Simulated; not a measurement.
Energy profile

The step: C₂H₆AlF ([CH3][Al]([CH3])[F]) + H₂S → C₂H₇AlS ([CH3][Al]([CH3])[SH]) + HF (still joined by a long Al–F bond); bonds formed: F2–H5; dative contacts that become bonds: Al1–S6; bonds broken: H5–S6; bonds weakened to dative contacts: Al1–F2 (atoms numbered as in the saddle structure below).

```xyz
13
angstrom
Al 0.0548 -0.0076 0.0918
F 1.2499 1.4565 0.5364
C -0.5164 0.2415 -1.7523
C 0.8141 -1.6134 0.8822
H 0.4298 1.7298 1.1606
S -1.2130 1.2111 1.6459
H 0.2102 -0.1753 -2.4567
H -0.6498 1.2971 -2.0052
H -1.4697 -0.2624 -1.9406
H 0.0957 -2.4388 0.8646
H 1.1097 -1.4610 1.9238
H 1.7006 -1.9478 0.3342
H -1.8161 1.9703 0.7153
```

Electronic energies by CCSD(T) at an estimated basis limit (MP2 extrapolated from triple and quadruple zeta, plus CCSD(T) − MP2 in triple zeta), on PBE0-D4/def2-TZVP structures; C$_{2}$H$_{8}$AlFS, closed shell; no counterpoise correction. Computed with an electronic-structure code (basis: def2-TZVPP and def2-QZVPP); correlated methods freeze the cores. Extrapolation: Hartree–Fock as exp(−7.88 √X), correlation as X^−2.97.

Problem. Give the profile in kJ/mol, counted from the separated reactants. (Judge from chemistry; the value comes from the calculation.)

Solution. By the calculation:
| point | kJ/mol |
| --- | --- |
| separated: C$_{2}$H$_{6}$AlF (linked as [CH3][Al]([CH3])[F]; Al1, F2, C3, C4, H7, H8, H9, H10, H11, H12; singlet) + H$_{2}$S (H5, S6, H13; singlet) | 0.0 |
| start structure | -49.4 |
| saddle | 24.0 |
| end structure | 22.9 |
| separated: C$_{2}$H$_{7}$AlS (linked as [CH3][Al]([CH3])[SH]; Al1, C3, C4, S6, H7, H8, H9, H10, H11, H12, H13; singlet) + HF (F2, H5; singlet) | 69.6 |

No T1 diagnostic of these runs exceeds 0.011.

Exchanges of this kind with a chalcogen hydride build sulfide and selenide films.

For scale, one of the runs: CCSD(T)/def2-TZVPP, 289 basis functions, launched by `dft run in.yaml --threads 8 --pin off --events-out ev --progress --plain --max-ram 19148MiB`. Time: 2.9 min of wall clock on 8 CPU threads of an Arm Neoverse V1; the host was shared. Peak host memory: 8.7 GiB.
